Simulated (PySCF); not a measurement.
hydrogen isocyanide (CHN), singlet, at a GFN2-xTB geometry.

The PySCF input:
```python
from pyscf import gto, scf, dft

mol = gto.Mole()
mol.atom = '''
    C    -0.000000   -0.000000   -0.733209
    N     0.000000    0.000000    0.425228
    H     0.000000    0.000000    1.422658
'''
mol.basis = '6-31g**'
mol.charge = 0
mol.spin = 0
mol.verbose = 4
mol.build()

mf = dft.RKS(mol)
mf.xc = 'tpssh'
mf.kernel()
mf.analyze()
```

### Question
Predict the total energy from TPSSH/6-31G** run with PySCF.

### Answer
-93.3986 Eh

### Question
Give the nuclear repulsion energy at the level TPSSH/6-31G**.

### Answer
24.3723 Eh

### Question
Predict the HOMO energy from TPSSH/6-31G**.

### Answer
-7.93 eV

### Question
Predict the number of basis functions from TPSSH/6-31G**.

### Answer
33

### Question
Predict the dipole moment from TPSSH/6-31G**.

### Answer
3.02 D
